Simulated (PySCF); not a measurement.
Removal energies of Rf⁴⁺ from EOM-IP-GCCSD

Reference: closed-shell Rf⁴⁺, [Rn] 5f14; one electron is removed. Calculated with PySCF 2.14, two-component X2C-1e with screened spin-orbit coupling, dyall-v2z with one added diffuse shell each of s, p, d, f type (27s24p17d13f, 275 functions); frozen [Xe] 4f14 5d10; the 232 highest virtual spinors dropped; of the others 108 kept and the rest restored at second order. No Breit or QED terms. Binding energies in eV.

```json
{"level": "6p1/2", "Koopmans": "96.945", "second order": "95.217", "EOM-CCSD": "96.016"}
{"level": "6p3/2", "Koopmans": "73.550", "second order": "73.415", "EOM-CCSD": "73.836"}
{"level": "5f5/2", "Koopmans": "67.817", "second order": "62.728", "EOM-CCSD": "64.932"}
{"level": "5f7/2", "Koopmans": "64.459", "second order": "59.808", "EOM-CCSD": "61.832"}
```

In EOM-CCSD the overlap with the one-orbital guess is low for 5f7/2 (weight 0.84). That can mean mixing with two-hole, one-particle states, where second order and EOM-CCSD lose accuracy, or only a rotation among the degenerate components of the shell; the terms of those configurations are not listed.

For comparison, the ionisation energy of Rf⁴⁺ is 64 ± 1.9 eV (theoretical estimate listed by NIST; NIST Atomic Spectra Database, ionization energies).

Only part of the computed levels is shown.

Where second order misses EOM-CCSD by more than 1 eV, it overshoots the relaxation and correlation of that hole or particle, which higher orders damp.

The PySCF run behind this lasted 36 s of wall time on 8 threads of Intel Xeon Platinum 8259CL. The host was shared with other jobs. Work shared with other runs, such as the integrals, isn't counted.
